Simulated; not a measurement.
Si V, configuration [He] 2s2 2p5.75 3d0.25 (fractional occupations, a model configuration). Method: scalar-relativistic Kohn-Sham, PBEsol, spin-unpolarised, spherical densities, finite nucleus; Fermi nuclear charge, rms radius 3.1224 fm; computed with a radial shooting solver on a logarithmic mesh with Libxc functionals.

Normalised radial functions P(r) = r R(r), r in bohr:

r,1s,3p,3d
0.00837,0.7648,0.0022,0.0000
0.01064,0.9407,0.0035,0.0000
0.01353,1.1472,0.0055,0.0000
0.0172,1.3838,0.0086,0.0000
0.02186,1.6463,0.0135,0.0001
0.02779,1.9247,0.0208,0.0002
0.03561,2.2098,0.0323,0.0003
0.04527,2.4547,0.0489,0.0006
0.05755,2.6313,0.0726,0.0012
0.07316,2.6969,0.1055,0.0023
0.093,2.6122,0.1494,0.0044
0.1182,2.3564,0.2047,0.0082
0.1503,1.9439,0.2687,0.0149
0.1926,1.4159,0.3365,0.0270
0.2448,0.9029,0.3898,0.0465
0.3113,0.4823,0.4102,0.0774
0.3957,0.2063,0.3734,0.1243
0.503,0.0668,0.2585,0.1917
0.6395,0.0152,0.0588,0.2831
0.8195,0.0021,-0.2176,0.4012
1.042,0.0002,-0.5006,0.5276
1.324,0.0000,-0.7207,0.6416
1.684,0.0000,-0.7979,0.7035
2.14,0.0000,-0.6989,0.6729
2.721,0.0000,-0.4744,0.5381
3.486,0.0000,-0.2313,0.3341
4.432,0.0000,-0.0788,0.1546
5.634,0.0000,-0.0167,0.0482
7.163,0.0000,-0.0019,0.0091

1s: eigenvalue -1845.9 eV, 0 radial nodes, <r> = 0.111 bohr, 90 % of the charge inside 0.199 bohr. 3p (empty): eigenvalue -42.738 eV, 1 radial node at r = 0.677 bohr, <r> = 1.88 bohr, 90 % of the charge inside 2.81 bohr. 3d: eigenvalue -30.612 eV, 0 radial nodes, <r> = 2.10 bohr, 90 % of the charge inside 3.24 bohr.

Time and hardware: the run behind this needed 0.06 s (wall time) on one thread (processor not recorded).
